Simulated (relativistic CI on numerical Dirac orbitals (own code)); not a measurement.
Mt²⁴⁺: q coefficients and field-shift factors

Method of calculation: Dirac-Coulomb-Breit CI, orbitals from a KLI potential per configuration, derivatives by finite differences, unscaled Slater integrals, QED left out (own radial code, finite nucleus).

CI space (outside the closed core [Xe] 4f14 5d10): 5f⁵6s², 5f³6s²6p7s, 5f³6s²7s², 5f⁵7s². The list is cut by size and lacks configurations that can hold low levels.

With x = (α/α₀)² − 1 an excitation energy changes as ω = ω₀ + qx; K = 2q/ω₀ is the relative enhancement. Terms are leading LS components, so labels can repeat. The field-shift factor is F = δν/δ⟨r²⟩ for the transition from the lowest level.

Lowest level 5f⁵6s² ⁴G°5/2.

```csv
Level,ω₀ (cm⁻¹),q (cm⁻¹),K,F (GHz/fm²)
5f⁵6s² ⁶H°7/2,33864.2,40040,2.37,30.1
5f⁵6s² ⁶H°5/2,39877.0,37230,1.87,29.1
5f⁵6s² ⁶F°3/2,42794.9,38090,1.78,30.1
5f⁵6s² ⁶F°1/2,48034.1,42080,1.75,33.4
5f⁵6s² ⁶H°9/2,52058.3,48670,1.87,38.1
5f⁵6s² ²L°15/2,56243.7,35680,1.27,30.6
5f⁵6s² ⁶H°11/2,59578.8,44740,1.5,36.7
5f⁵6s² ⁶F°7/2,62000.2,51810,1.67,41.4
5f⁵6s² ⁴I°13/2,63059.9,42360,1.34,35.7
5f⁵6s² ⁶F°9/2,72559.8,50720,1.4,42.2
5f⁵6s² ⁶F°5/2,79910.4,54140,1.36,45.3
5f⁵6s² ⁴G°11/2,83216.6,55380,1.33,46.6
5f⁵6s² ⁴I°9/2,87470.7,68850,1.57,55.7
5f⁵6s² ⁶H°5/2,87577.9,70680,1.61,56.9
5f⁵6s² ⁴F°3/2,90562.2,70230,1.55,57
5f⁵6s² ⁴M°15/2,91276.3,78080,1.71,62.3
5f⁵6s² ⁴K°11/2,92078.2,74380,1.62,59.9
5f⁵6s² ⁶P°3/2,92608.0,51430,1.11,45.2
5f⁵6s² ⁶H°13/2,94013.4,79410,1.69,63.4
5f⁵6s² ²P°1/2,96132.9,70080,1.46,57.6
5f⁵6s² ⁴H°7/2,98970.1,66930,1.35,56
5f⁵6s² ⁴M°17/2,99866.2,74870,1.5,61.5
5f⁵6s² ⁴G°7/2,102985.5,74930,1.46,61.7
```

At this charge energies of transitions that change n are usually good to better than 1 %, and those within a shell (Δn = 0) to a few per cent. Terms inside the open d or f shell come out 10 to 20 % too wide with unscaled integrals.
